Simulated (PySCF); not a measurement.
C2H7N2, SMILES [NH]CCN, multiplicity 2. Atoms are numbered in the order given.

```xyz
11

N      1.9127    -0.0696    -0.4511
C      0.7226    -0.1869     0.3269
C     -0.5791     0.1997    -0.3701
N     -1.7070     0.0005     0.5154
H      1.6708    -0.3671    -1.4090
H      0.8390     0.3933     1.2618
H      0.6192    -1.2447     0.6570
H     -0.7065    -0.4542    -1.2513
H     -0.4716     1.2335    -0.7647
H     -1.6703     0.6648     1.2869
H     -2.5817     0.1809     0.0286
```
Charge 0, spin multiplicity 2.

Coordinates come from a PBE0-D3(BJ)/def2-SVP optimisation. The isomer is the one that the SMILES or the coordinates give; other isomers of the formula were not compared. Other conformers were not sampled.

Level of theory: PBE0-D3(BJ)/def2-SVP run with PySCF.

Frequencies are harmonic and unscaled.

```
mode  ν (cm⁻¹)  IR (km/mol)  moving atoms (share of kinetic energy)
----  --------  -----------  --------------------------------------
1          143          6.6                  H 37 %, N 32 %, C 31 %
2          217         72.6                          H 76 %, N 19 %
3          237         28.7                          H 81 %, C 13 %
4          301         24.9                  H 45 %, C 28 %, N 27 %
5          481          8.5                  N 60 %, H 21 %, C 19 %
6          779         12.3                          H 89 %, C 10 %
7          836        134.6                          H 80 %, N 15 %
8          960          5.3                          C 47 %, H 45 %
9         1016          8.0                  H 62 %, C 27 %, N 11 %
10        1113         29.9                  H 65 %, N 25 %, C 10 %
11        1132          7.4                  H 46 %, C 34 %, N 21 %
12        1140          0.5                  H 41 %, C 35 %, N 24 %
13        1207          3.2                          H 64 %, C 31 %
14        1296         10.6                          H 71 %, C 24 %
15        1324         12.3                          H 82 %, C 11 %
16        1378         24.3                          H 77 %, C 16 %
17        1424          6.3                          H 61 %, C 37 %
18        1433          6.3                                  H 93 %
19        1495          2.1                           H 91 %, C 9 %
20        1638         28.3                           H 91 %, N 8 %
21        2963         15.0                                  H 94 %
22        2970         75.0                                  H 94 %
23        3051          7.5                           H 92 %, C 8 %
24        3075         53.2                           H 91 %, C 9 %
25        3414          7.0                                  H 93 %
26        3540          0.8                                  H 95 %
27        3625          3.0                           H 92 %, N 8 %
```
